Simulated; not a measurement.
Reaction (ligand exchange at a B–C bond): `CBCNC` + `N=C(F)[SiH3]` → `CB/N=C(/F)[SiH3]` + dimethylamine

Computed with an electronic-structure code on PBE0-D4/def2-TZVP structures; ΔE is electronic, products minus reactants. CCSD(T)/CBS is the MP2 limit (def2-TZVPP, def2-QZVPP) plus CCSD(T) − MP2 in def2-TZVPP, frozen cores. DFT in def2-TZVPP. B3LYP here is the variant with VWN-RPA as its local correlation; programs differ in this. Each species was taken in one conformer, which may not be the lowest.

`CBCNC`:

```xyz
15

C    -0.765   -1.199    1.329
B    -0.905    0.321    1.034
C     0.113    1.164    0.202
N     1.179    0.442   -0.468
C     0.720   -0.258   -1.647
H    -1.537   -1.721    0.744
H     0.205   -1.617    1.058
H    -0.998   -1.437    2.371
H    -1.840    0.927    1.491
H    -0.432    1.861   -0.466
H     0.554    1.826    0.967
H     1.918    1.081   -0.731
H     0.201    0.389   -2.375
H     1.564   -0.732   -2.151
H     0.022   -1.049   -1.360
```

`N=C(F)[SiH3]`:

Z-matrix (Å, degrees):
```
Si
C 1 1.900
H 1 1.482 2 109.1
H 1 1.482 2 109.0 3 -120.3
H 1 1.483 2 106.8 3 119.8
F 2 1.349 1 111.9 3 59.8
N 2 1.248 1 131.0 3 -120.2
H 7 1.016 2 111.0 1 0.0
```

`CB/N=C(/F)[SiH3]`:

Cartesian coordinates in Å:
```
C 1.805 -1.617 -0.530
B 1.012 -0.967 0.656
N 0.312 0.205 0.511
C -0.353 1.226 0.373
F 0.221 2.442 0.600
Si -2.173 1.371 -0.139
H 2.860 -1.720 -0.255
H 1.443 -2.636 -0.703
H 1.743 -1.060 -1.466
H 0.982 -1.472 1.745
H -2.251 2.179 -1.380
H -2.684 0.000 -0.361
H -2.917 2.051 0.949
```

`CNC`:

Z-matrix (Å, degrees):
```
C
N 1 1.445
H 1 1.094 2 109.4
H 1 1.092 2 110.0 3 117.9
H 1 1.104 2 114.0 3 -120.2
C 2 1.445 1 112.8 3 65.3
H 2 1.011 1 109.8 3 -171.9
H 6 1.104 2 114.0 1 54.9
H 6 1.094 2 109.4 1 -65.3
H 6 1.092 2 110.0 1 176.8
```

Task: Is it downhill or uphill in electronic energy at CCSD(T)/CBS, and by how much? (Estimate.)

Result: The calculation gave: Downhill: ΔE = -25.8 kcal/mol.

Task: What do these levels give: BLYP-D4, B3LYP-D4, PBE-QIDH, BLYP, BHLYP, HF/CBS(def2)? (Best estimate.)

Result: Computed: BLYP-D4 -29.8, B3LYP-D4 -28.9, PBE-QIDH -26.7, BLYP -31.2, BHLYP -28.3, HF/CBS(def2) -26.3 kcal/mol.

Task: What do rigid-rotor, harmonic-oscillator terms from PBE0-D4/def2-TZVP frequencies (298.15 K, 1 bar) make of the CCSD(T)/CBS value? (An estimate is asked.)

Result: The calculation gave: ΔZPE = +0.4 kcal/mol, ΔH = -25.0 kcal/mol, ΔS = 12 J/(mol·K), ΔG = -25.9 kcal/mol. Modes under 50 cm⁻¹ make the entropy rough.

Largest T1 diagnostic among the species: 0.014.

From BLYP to BHLYP (50 % exact exchange), in def2-TZVPP and without D4, ΔE moves by +2.9 kcal/mol. The D4 term adds +1.0 kcal/mol with B3LYP and +0.5 kcal/mol with PBE0; it sums over pairs of atoms, weighted by their polarisabilities, and B3LYP, whose exchange is more repulsive, gets the larger term.

Wall times of runs on species here (8 to 15 atoms): BLYP-D4/def2-TZVPP single point (4 runs), 1.4 to 2.5 s each; PBE0-D4/def2-TZVPP single point (4 runs), 1.8 to 11 s each; B3LYP-D4/def2-TZVPP single point (4 runs), 2.3 to 6 s each; PBE0-D4/def2-TZVP relaxation (4 runs), 12 to 80 s each; PBE0-D4/def2-TZVP vibrational analysis (4 runs), 67 s to 3.5 min each; CCSD(T)/def2-TZVPP single point (4 runs), 26 s to 14 min each. They ran on 2 to 4 threads of Arm Neoverse V1 or Arm Neoverse V2 (where recorded). Some hosts were shared, so the times are rough. The program was a development build.
